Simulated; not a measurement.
Reaction (substitution at a C–O bond): `C[O][Zn][O]C` + `[F][AlH][NH][SiH3]` → `C[N]([SiH3])[AlH][F]` + `C[O][Zn][OH]`

Gas-phase electronic energies from the program, PBE0-D4/def2-TZVP geometries. CBS: MP2 limit from def2 TZ/QZ plus the TZ coupled-cluster correction, frozen cores. DFT in def2-TZVPP. Scalar relativity is left out up to krypton. One conformer a species, not always the lowest.

```json
{"species": "`C[O][Zn][O]C`", "PBE0 energy (Eh)": "-2009.25137"}
{"species": "`[F][AlH][NH][SiH3]`", "PBE0 energy (Eh)": "-689.33864"}
{"species": "`C[N]([SiH3])[AlH][F]`", "PBE0 energy (Eh)": "-728.59937"}
{"species": "`C[O][Zn][OH]`", "PBE0 energy (Eh)": "-1969.99631"}
```

Work out ΔE.

ΔE = (-728.59937) + (-1969.99631) − (-2009.25137) − (-689.33864) = -0.00567 Eh = -14.9 kJ/mol. CCSD(T)/CBS gives -20.1 kJ/mol.

Largest T1 diagnostic among the species: 0.017.

The D4 term adds −6.3 kJ/mol with B3LYP and −3.4 kJ/mol with PBE0; it sums over pairs of atoms, weighted by their polarisabilities, and B3LYP, whose exchange is more repulsive, gets the larger term. In def2-TZVPP, CCSD(T) changes the Hartree–Fock value by −17.4 kJ/mol (the triples alone add −2.1 kJ/mol) and MP2 by −22.5 kJ/mol.

B3LYP here is the variant with VWN-RPA as its local correlation; programs differ in this.

Wall times of runs on species here (8 to 12 atoms): PBE0-D4/def2-TZVPP single point (4 runs), 2.2 to 3.7 s each; CCSD(T)/def2-TZVPP single point (2 runs), 87 s to 8.8 min each. They ran on 2 to 4 threads of Arm Neoverse V1 or Arm Neoverse V2. The hosts were shared with other jobs. The program was a development build.
